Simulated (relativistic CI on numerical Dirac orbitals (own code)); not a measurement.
What each ingredient does to the levels of Ds⁴¹⁺

Base calculation: Dirac-Coulomb-Breit CI, separate exchange-only KLI orbitals for each configuration, a model potential for QED, unscaled Slater integrals.

Configuration list (outside the closed core [Kr] 4d10 4f14): 5s2.5p6.5d, 5s2.5p6.5f, 5s2.5p5.5d2, 5s2.5p6.5g, 5s2.5p5.5d.5f, 5s2.5p6.6s, 5s.5p6.5d2, 5s2.5p5.5d.5g, 5s2.5p6.6p, 5s.5p6.5d.5f, 5s2.5p6.6d, 5s2.5p5.5d.6s, 5s.5p6.5d.5g, 5s2.5p6.6f, 5s2.5p5.5d.6p, 5s2.5p6.7s, 5s2.5p6.6g, 5s2.5p6.7p, 5s.5p6.5f.6s, 5p6.5d3, 5p5.5d4, 5p5.5d3.5f, 5p6.5d.5f2, 5p6.5f3, 5p5.5d2.5f2, 5p6.5f2.5g, 5p5.5d.5f3, 5p6.5f2.6s, 5s.5p6.5f2, 5s.5p5.5f3. Double excitations out of closed p, d and f shells are left out; levels of such configurations are missing from the list, as are those of other unlisted configurations, and high levels can miss mixing partners. These lack a partner that the ground configuration has and come out too high: 5s2.5p5.5d.5g, 5s2.5p5.5d.6s, 5s2.5p5.5d.6p, 5s2.5p6.6p, 5s2.5p6.6d.

Variants: (1) configuration mixing switched off. Shifts of the energy above 5s2.5p6.5d 2D_3/2, in eV, for the lowest level and the first level of each name with at least 55 % of one term (blank where a level changes its place among those of its configuration and J or its character, or is not in the variant):

| Level | Base | Δ(1) |
| --- | --- | --- |
| 5s2.5p6.5d 2D_3/2 | 0.000 | 0.000 |
| 5s2.5p6.5d 2D_5/2 | 37.489 | -0.005 |
| 5s2.5p5.5d2 4D°_1/2 | 158.485 | -1.524 |
| 5s2.5p5.5d2 4G°_9/2 | 194.673 | -1.153 |
| 5s2.5p5.5d2 2H°_11/2 | 198.451 | -1.044 |
| 5s2.5p5.5d2 2G°_9/2 | 205.350 | -1.328 |
| 5s2.5p5.5d2 2F°_5/2 | 212.563 | +5.985 |
| 5s2.5p5.5d2 2P°_1/2 | 222.407 | -1.292 |
| 5s2.5p5.5d2 4G°_11/2 | 231.909 | -1.068 |
| 5s2.5p6.5f 2F°_5/2 | 251.130 | -6.292 |
| 5s2.5p6.5f 2F°_7/2 | 262.360 | -7.609 |
| 5s2.5p6.6s 2S_1/2 | 323.060 | -0.200 |
| 5s2.5p6.6p 2P°_1/2 | 377.632 | -0.483 |
| 5s2.5p5.5d.5f 4G_5/2 | 390.284 | -1.485 |
| 5s2.5p5.5d.5f 4D_1/2 | 400.159 | -1.322 |
| 5s2.5p5.5d.5f 4I_13/2 | 412.058 | -1.353 |

At this charge energies of transitions that change n are usually good to better than 1 %, and those within a shell (Δn = 0) to a few per cent.

Ionisation energy from the two ground configurations alone: base 1499.69 eV. The NIST ASD value (theoretical) is 1500 eV.

LS names give the leading component of a level, which can be under half, so a name can repeat, a term be missing and a line seem to break the LS rules.

Cost: of two timed runs behind this, the shorter took 13 s of wall time and the longer 14 s, on one thread of Arm Neoverse V1. The hosts were shared with other jobs, which can slow a run.
